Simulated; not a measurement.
# Nudged elastic band run: ClH4Sn

The input (input.yaml):

```yaml
crystal:
  periodic: [false, false, false]
  atoms:
    - { symbol: Sn, position_ang: [0.325055, -1.3e-05, -0.333139] }
    - { symbol: H, position_ang: [0.503862, -5.0e-06, 3.377488] }
    - { symbol: H, position_ang: [1.280532, 2.6e-05, -1.770516] }
    - { symbol: H, position_ang: [-0.665684, 1.407407, -0.307793] }
    - { symbol: H, position_ang: [-0.665706, -1.407416, -0.307754] }
    - { symbol: Cl, position_ang: [-0.776258, 1.0e-06, 3.253515] }
magnetization:
  spin_polarized: true
  initial_magnetization: 1
basis:
  gaussian: { orbitals: def2-SVP }
hamiltonian:
  xc: pbe0
  dispersion: d4
neb:
  order_check: false
  images: 7
  f_tol: 0.03
  max_iterations: 58
  final_atoms:
    - { symbol: Sn, position_ang: [-0.02419958, -1.51e-06, -0.20269676] }
    - { symbol: H, position_ang: [0.05271004, 3.27e-06, 2.50457321] }
    - { symbol: H, position_ang: [1.59360032, 2.34e-06, -0.77856466] }
    - { symbol: H, position_ang: [-0.8557976, 1.41474216, -0.70848684] }
    - { symbol: H, position_ang: [-0.85578916, -1.41475184, -0.70848208] }
    - { symbol: Cl, position_ang: [0.09127697, 5.58e-06, 3.80545813] }
  initial_path:
    images:
      - { positions_ang: [[0.325055, -1.3e-05, -0.333139], [0.503862, -5.0e-06, 3.377488], [1.280532, 2.6e-05, -1.770516], [-0.665684, 1.407407, -0.307793], [-0.665706, -1.407416, -0.307754], [-0.776258, 1.0e-06, 3.253515]] }
      - { positions_ang: [[0.23912391, -1.01e-05, -0.24978522], [0.38747551, -3.04e-06, 3.03048101], [1.36161554, 2.01e-05, -1.484355], [-0.71287033, 1.41050397, -0.36970027], [-0.71288462, -1.41051328, -0.36966957], [-0.56065902, 2.34e-06, 3.35483005]] }
      - { positions_ang: [[0.15319283, -7.19e-06, -0.16643144], [0.27108902, -1.08e-06, 2.68347402], [1.44269908, 1.42e-05, -1.198194], [-0.76005665, 1.41360095, -0.43160753], [-0.76006324, -1.41361055, -0.43158515], [-0.34506003, 3.69e-06, 3.4561451]] }
      - { positions_ang: [[0.06726174, -4.29e-06, -0.08307766], [0.15470253, 8.8e-07, 2.33646703], [1.52378262, 8.29e-06, -0.912033], [-0.80724298, 1.41669792, -0.4935148], [-0.80724186, -1.41670783, -0.49350072], [-0.12946105, 5.03e-06, 3.55746014]] }
      - { positions_ang: [[-0.01866934, -1.38e-06, 0.00027612], [0.03831604, 2.84e-06, 1.98946004], [1.60486616, 2.39e-06, -0.625872], [-0.85442931, 1.41979489, -0.55542206], [-0.85442048, -1.41980511, -0.55541629], [0.08613794, 6.37e-06, 3.65877519]] }
      - { positions_ang: [[-0.0200519, -1.41e-06, -0.0504671], [0.04191454, 2.94e-06, 2.11823833], [1.6020497, 2.38e-06, -0.66404517], [-0.85477138, 1.41853171, -0.59368826], [-0.85476265, -1.41854179, -0.59368274], [0.08742269, 6.18e-06, 3.69544592]] }
      - { positions_ang: [[-0.02143446, -1.45e-06, -0.10121032], [0.04551304, 3.05e-06, 2.24701663], [1.59923324, 2.37e-06, -0.70221833], [-0.85511345, 1.41726852, -0.63195445], [-0.85510482, -1.41727848, -0.63194919], [0.08870745, 5.98e-06, 3.73211666]] }
      - { positions_ang: [[-0.02281702, -1.48e-06, -0.15195354], [0.04911154, 3.16e-06, 2.37579492], [1.59641678, 2.36e-06, -0.7403915], [-0.85545552, 1.41600534, -0.67022064], [-0.85544699, -1.41601516, -0.67021563], [0.08999221, 5.78e-06, 3.76878739]] }
      - { positions_ang: [[-0.02419958, -1.51e-06, -0.20269676], [0.05271004, 3.27e-06, 2.50457321], [1.59360032, 2.34e-06, -0.77856466], [-0.8557976, 1.41474216, -0.70848684], [-0.85578916, -1.41475184, -0.70848208], [0.09127697, 5.58e-06, 3.80545813]] }
```

Command:

```bash
$ dft run input.yaml --threads 2 --pin off --max-ram 3072MiB --backend cpu --events-out ev --progress --plain --runs-dir out
```

Output, in part (warnings, iteration lines, the closing report on the highest movable image, with atoms numbered from 0):

```
NEB end point (image 0): max|allowed force component| = 2.178e-2 eV/Å (the criterion of neb.relax_end_points is 1.000e-2)
NEB end point (image 8): max|allowed force component| = 8.925e-3 eV/Å (the criterion of neb.relax_end_points is 1.000e-2)
NEB iter   1: max|band force component| = 1.885e1 eV/Å  barrier→ = 2.7474 eV  barrier← = 2.7258 eV  Δτ_max = 0.2000 Å  (216 SCF iters)
NEB iter   2: max|band force component| = 5.313e0 eV/Å  barrier→ = 0.4387 eV  barrier← = 0.4171 eV  Δτ_max = 0.1998 Å  (192 SCF iters)
NEB iter   3: max|band force component| = 3.149e0 eV/Å  barrier→ = 0.2229 eV  barrier← = 0.2013 eV  Δτ_max = 0.2000 Å  (183 SCF iters)
NEB iter   4: max|band force component| = 7.257e-1 eV/Å  barrier→ = 0.0445 eV  barrier← = 0.0229 eV  Δτ_max = 0.2000 Å  (182 SCF iters)
NEB iter   5: max|band force component| = 9.562e-1 eV/Å  barrier→ = 0.0370 eV  barrier← = 0.0154 eV  Δτ_max = 0.2000 Å  (187 SCF iters)
NEB iter   6: max|band force component| = 1.121e0 eV/Å  barrier→ = 0.0516 eV  barrier← = 0.0300 eV  Δτ_max = 0.1004 Å  (185 SCF iters)
NEB iter   7: max|band force component| = 2.290e-1 eV/Å  barrier→ = 0.0210 eV  barrier← = -0.0006 eV  CI = image 7  Δτ_max = 0.2000 Å  (181 SCF iters)
NEB iter   8: max|band force component| = 4.814e-1 eV/Å  barrier→ = 0.0239 eV  barrier← = 0.0023 eV  CI = image 2  Δτ_max = 0.1003 Å  (176 SCF iters)
NEB iter   9: max|band force component| = 2.607e-1 eV/Å  barrier→ = 0.0206 eV  barrier← = -0.0010 eV  CI = image 7  Δτ_max = 0.1043 Å  (180 SCF iters)
NEB iter  10: max|band force component| = 8.725e-2 eV/Å  barrier→ = 0.0210 eV  barrier← = -0.0006 eV  CI = image 7  Δτ_max = 0.0318 Å  (172 SCF iters)
NEB iter  11: max|band force component| = 8.602e-2 eV/Å  barrier→ = 0.0212 eV  barrier← = -0.0004 eV  CI = image 7  Δτ_max = 0.0348 Å  (170 SCF iters)
NEB iter  12: max|band force component| = 5.083e-2 eV/Å  barrier→ = 0.0213 eV  barrier← = -0.0003 eV  CI = image 7  Δτ_max = 0.0197 Å  (171 SCF iters)
NEB iter  13: max|band force component| = 1.855e-2 eV/Å  barrier→ = 0.0214 eV  barrier← = -0.0002 eV  CI = image 7  Δτ_max = 0.0000 Å  (343 SCF iters)
Total energy: -18409.55696951 eV, -676.5387401836 hartree
Atom 0 at    -0.006614    -0.000001    -0.199494 Å, force     0.000634    -0.000000    -0.001289 eV/Å
Atom 1 at     0.095814     0.000006     2.498804 Å, force     0.000163    -0.000000     0.002234 eV/Å
Atom 2 at     1.591929     0.000002    -0.827339 Å, force    -0.001746    -0.000000    -0.001616 eV/Å
Atom 3 at    -0.853990     1.414284    -0.679647 Å, force     0.001178    -0.001581     0.001635 eV/Å
Atom 4 at    -0.853981    -1.414295    -0.679636 Å, force     0.001178     0.001581     0.001635 eV/Å
Atom 5 at     0.028643     0.000002     3.799113 Å, force    -0.001407    -0.000000    -0.002598 eV/Å
Dipole moment:     0.009482     0.000001    -0.410270 e Å
```

The forces met the threshold. The highest image is an end point: on this band no image between the ends rises above it.

Final band:

| image | path coordinate (Å) | energy (kJ/mol) |
| --- | --- | --- |
| 0 | 0.00 | 0.0 |
| 1 | 0.29 | 0.4 |
| 2 | 0.58 | 0.9 |
| 3 | 0.87 | 1.1 |
| 4 | 1.16 | 1.3 |
| 5 | 1.46 | 1.5 |
| 6 | 1.75 | 1.9 |
| 7 | 2.04 | 2.1 |
| 8 | 2.14 | 2.1 |

Run time: 2.6 min on 2 threads of Intel(R) Xeon(R) Platinum 8488C (Sapphire Rapids) (shared host), peak memory 0.19 GiB.
